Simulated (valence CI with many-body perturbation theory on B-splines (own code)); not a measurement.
**Fr LV: calculated level list**

Method: valence CI with perturbative core correlation (CI+MBPT): five valence electrons over a frozen Dirac-Fock core [Ar] 3d10, radial functions for each j: 11 s, 11 p, 10 d, 8 f, 5 g, 2 h, with the one-electron correlation potential Σ1, the two-electron term Σ2, the three-electron term Σ3, Breit, model QED; selected CI, second order for the rest, scaled by the run's own slope (own B-spline code, finite nucleus).

The last digits are not significant, and no measured levels were compared; by estimate large intervals hold to a few tenths of a per cent, small ones and those within an open d or f shell to about a per cent. Among the levels kept, up to 2100 cm⁻¹ of a level comes from second order outside the variational space, and about a tenth of that is noise between levels of different J, which matters for small intervals.

Levels 136 to 171 of 171, with energies above the lowest level, (4s^2 4p1/2^2 4p3/2) J=3/2. "Leading %" is the weight of the configuration and term that name the level; weights of strongly mixed levels are sums over their largest components and can fall short, so below about 35 % the name and the second component can differ from the true leading terms, or belong to a minority configuration. In the jj column 3d3/2^4 stands for four electrons in 3d with j = 3/2. Lifetimes count E1, E2, E3, M1 and M2 decay at the calculated energies, and are blank where another channel may lead or the interval is too uncertain; long ones can be off by a factor of two.

| No. | Configuration | Term | J | E (eV) | Leading % | Lifetime | Leading jj | Second component |
| --- | --- | --- | --- | --- | --- | --- | --- | --- |
| 136 | 4s 4p3 4d | 4D° | 5/2 | 844.49 | 34 | 458 fs | 4s 4p1/2 4p3/2^2 4d5/2 (92 %) | 17 % 4s 4p3 4d 4P° |
| 137 | 4s 4p3 4f | 4G | 11/2 | 846.89 | 49 | 2.59 ps | 4s 4p1/2^2 4p3/2 4f7/2 (97 %) | 28 % 4s 4p3 4f 6F |
| 138 | 4s 4p3 4f | 2F | 7/2 | 848.36 | 29 | 2.31 ps | 4s 4p1/2^2 4p3/2 4f7/2 (83 %) | 12 % 4s 4p3 4f 4F |
| 139 | 4s 4p3 4f | 2F | 5/2 | 848.60 | 28 | 666 fs | 4s 4p1/2^2 4p3/2 4f5/2 (61 %) | 14 % 4s 4p3 4f 4D |
| 140 | 4s 4p3 4f | 4F | 9/2 | 849.88 | 24 | 1.82 ps | 4s 4p1/2^2 4p3/2 4f7/2 (43 %) | 19 % 4s 4p3 4f 2G |
| 141 | 4s 4p3 4d | 2F° | 7/2 | 850.03 | 36 | 409 fs | 4s 4p1/2 4p3/2^2 4d5/2 (92 %) | 19 % 4s 4p3 4d 4D° |
| 142 | 4s 4p3 4d | 2P° | 3/2 | 850.15 | 42 | 469 fs | 4s 4p1/2 4p3/2^2 4d5/2 (90 %) | 20 % 4s 4p3 4d 4S° |
| 143 | 4s 4p3 4d | 2G° | 9/2 | 852.06 | 75 | 427 fs | 4s 4p1/2 4p3/2^2 4d5/2 (90 %) | 11 % 4s 4p3 4d 4G° |
| 144 | 4s 4p3 4d | 4D° | 7/2 | 853.40 | 38 | 341 fs | 4s 4p1/2 4p3/2^2 4d5/2 (97 %) | 18 % 4s 4p3 4d 2F° |
| 145 | 4s 4p3 4d | 4D° | 5/2 | 853.79 | 36 | 417 fs | 4s 4p1/2 4p3/2^2 4d5/2 (93 %) | 25 % 4s 4p3 4d 2D° |
| 146 | 4s 4p3 4f | 4F | 3/2 | 855.67 | 34 | 551 fs | 4s 4p1/2^2 4p3/2 4f5/2 (85 %) | 25 % 4s 4p3 4f 2D |
| 147 | 4s 4p3 4d | 2F° | 5/2 | 855.79 | 44 | 678 fs | 4s 4p1/2 4p3/2^2 4d5/2 (92 %) | 19 % 4s 4p3 4d 2D° |
| 148 | 4s 4p3 4f | 2F | 5/2 | 855.86 | 32 | 1.18 ps | 4s 4p1/2^2 4p3/2 4f7/2 (62 %) | 17 % 4s 4p3 4f 2D |
| 149 | 4s 4p3 4f | 4H | 7/2 | 857.80 | 16 | 578 fs | 4s 4p1/2^2 4p3/2 4f5/2 (63 %) | 15 % 4s 4p3 4f 2G |
| 150 | 4s 4p3 4d | 2P° | 3/2 | 859.37 | 41 | 495 fs | 4s 4p1/2 4p3/2^2 4d5/2 (93 %) | 26 % 4s 4p3 4d 2D° |
| 151 | 4s 4p3 4f | 2D | 3/2 | 861.35 | 41 | 2.08 ps | 4s 4p1/2^2 4p3/2 4f7/2 (80 %) | 22 % 4s 4p3 4f 4F |
| 152 | 4s 4p3 4d | 2F° | 7/2 | 862.01 | 48 | 355 fs | 4s 4p1/2 4p3/2^2 4d5/2 (88 %) | 11 % 4s 4p3 4d 4F° |
| 153 | 4s 4p3 4d | 2D° | 5/2 | 862.06 | 48 | 363 fs | 4s 4p1/2 4p3/2^2 4d5/2 (92 %) | 17 % 4s 4p3 4d 4P° |
| 154 | 4s 4p3 4f | 2F | 7/2 | 865.48 | 24 | 762 fs | 4s 4p1/2^2 4p3/2 4f7/2 (64 %) | 8 % 4s 4p3 4f 2G |
| 155 | 4s 4p3 4f | 2G | 9/2 | 867.24 | 34 | 673 fs | 4s 4p1/2^2 4p3/2 4f7/2 (83 %) | 18 % 4s 4p3 4f 2H |
| 156 | 4s 4p3 4d | 2D° | 3/2 | 867.38 | 45 | 275 fs | 4s 4p1/2 4p3/2^2 4d5/2 (89 %) | 15 % 4s 4p3 4d 2P° |
| 157 | 4s 4p3 4d | 2S° | 1/2 | 867.55 | 43 | 319 fs | 4s 4p1/2 4p3/2^2 4d5/2 (90 %) | 26 % 4s 4p3 4d 2P° |
| 158 | 4s 4p3 4f | 2D | 5/2 | 869.15 | 17 | 686 fs | 4s 4p1/2^2 4p3/2 4f7/2 (54 %) | 7 % 4s 4p3 4f 4P |
| 159 | 4s 4p3 4d | 2D° | 5/2 | 874.34 | 34 | 249 fs | 4s 4p1/2 4p3/2^2 4d5/2 (90 %) | 19 % 4s 4p3 4d 2F° |
| 160 | 4s 4p2 4d2 | 4F | 9/2 | 876.19 | 10 | 699 fs | 4s 4p1/2^2 4d5/2^2 (57 %) | 9 % 4s 4p2 4d2 2G |
| 161 | 4s 4p3 4d | 2P° | 3/2 | 876.47 | 34 | 246 fs | 4s 4p1/2 4p3/2^2 4d5/2 (85 %) | 23 % 4s 4p3 4d 2D° |
| 162 | 4s2 4p 4d2 | 4F° | 3/2 | 878.34 | 25 | 113 fs | 4s^2 4p3/2 4d3/2^2 (82 %) | 24 % 4s2 4p 4d2 4D° |
| 163 | 4s2 4p 4d2 | 2G° | 7/2 | 879.21 | 32 | 138 fs | 4s^2 4p3/2 4d3/2^2 (91 %) | 25 % 4s2 4p 4d2 2F° |
| 164 | 4s2 4p 4d2 | 4F° | 5/2 | 879.38 | 32 | 124 fs | 4s^2 4p3/2 4d3/2^2 (86 %) | 17 % 4s2 4p 4d2 2F° |
| 165 | 4s2 4p 4d2 | 4D° | 1/2 | 879.51 | 63 | 122 fs | 4s^2 4p3/2 4d3/2^2 (87 %) | 20 % 4s2 4p 4d2 2P° |
| 166 | 4s 4p2 4d2 | 2D | 5/2 | 881.01 | 10 | 714 fs | 4s 4p1/2^2 4d5/2^2 (52 %) | 10 % 4s 4p3 4f 2D |
| 167 | 4s 4p2 4d2 | 2D | 3/2 | 885.96 | 23 | 864 fs | 4s 4p1/2^2 4d5/2^2 (86 %) | 15 % 4s 4p2 4d2 4F |
| 168 | 4s 4p2 4d2 | 2F | 7/2 | 888.23 | 14 | 650 fs | 4s 4p1/2^2 4d5/2^2 (69 %) | 8 % 4s 4p2 4d2 4H |
| 169 | 4s2 4p 4d2 | 2P° | 3/2 | 889.71 | 31 | 132 fs | 4s^2 4p3/2 4d3/2^2 (88 %) | 18 % 4s2 4p 4d2 4P° |
| 170 | 4s 4p2 4d2 | 4P | 1/2 | 890.26 | 41 | 889 fs | 4s 4p1/2^2 4d5/2^2 (93 %) | 20 % 4s 4p2 4d2 2S |
| 171 | 4s2 4p 4d 4f | 4I | 9/2 | 892.59 | 58 | 20.4 ps | 4s^2 4p1/2 4d3/2 4f5/2 (99 %) | 31 % 4s2 4p 4d 4f 2H |

Where two levels of one J and parity lie close, their mixing, g and order are uncertain.

Run time: the calculation behind this took 3.7 min on one thread of Intel Xeon 6975P-C (Granite Rapids). The host was shared, so the time is rough.
